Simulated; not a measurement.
Compare A (`CO[CH2][AlH][SiH3]`) with its isomer B (`C[O][Al]([CH3])[SiH3]`).

Computed with an electronic-structure code on PBE0-D4/def2-TZVP structures; ΔE is electronic, products minus reactants. CBS: MP2 limit from def2 TZ/QZ plus the TZ coupled-cluster correction, frozen cores. DFT in def2-TZVPP. B3LYP here is the variant with VWN-RPA as its local correlation; programs differ in this. Each species was taken in one conformer, which may not be the lowest.

Q: Which isomer does CCSD(T)/CBS put lower? Give the gap. (Estimate.)

A: The calculation gave: B, by 250.2 kJ/mol.

Q: Give E(B) − E(A) in kJ/mol with ωB97M-V, HF/def2-TZVPP, MP2/def2-TZVPP, B2PLYP, CCSD(T)/def2-TZVPP, r2SCAN-D4, B3LYP-D4. (Best estimate.)

A: the program gave: ωB97M-V -245.5, HF/def2-TZVPP -251.8, MP2/def2-TZVPP -257.3, B2PLYP -253.1, CCSD(T)/def2-TZVPP -247.7, r2SCAN-D4 -249.0, B3LYP-D4 -245.7. None reverses the order clearly.

Largest T1 diagnostic: 0.013.

From PBE to PBE0 (25 % exact exchange), in def2-TZVPP and without D4, E(B) − E(A) moves by −4.7 kJ/mol. The D4 term adds +3.7 kJ/mol with B3LYP and +1.9 kJ/mol with PBE0; it sums over pairs of atoms, weighted by their polarisabilities, and B3LYP, whose exchange is more repulsive, gets the larger term.

Wall times of runs on species here (14 atoms): PBE0-D4/def2-TZVPP single point (2 runs), 3.9 to 4.6 s each; CCSD(T)/def2-TZVPP single point (2 runs), 7.6 to 18 min each. They ran on 4 threads of Arm Neoverse V2 or Intel Xeon Platinum 8259CL. The hosts were shared, so the times are rough. The program was a development build.
